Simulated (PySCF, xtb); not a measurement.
C₂H₁₂N₂Si₂, SMILES CN([SiH3])[Si@@H](C)N.

GFN2-xTB (xtb 6.7.1) at its own geometry gives an orbital gap of 4.98 eV and a dipole moment of 1.83 D.

Geometry: ωB97X-D3(BJ)/def2-SVP. The structure was generated by enumeration; whether it is a known compound was not checked. Other conformers were not sampled.

### Question
What does PBE0/def2-TZVP run with PySCF give? (An estimate is asked for; the answer gives what the named calculation found.)

### Answer
gap 7.35 eV (levels -6.65 and 0.70 eV), dipole 1.29 D.
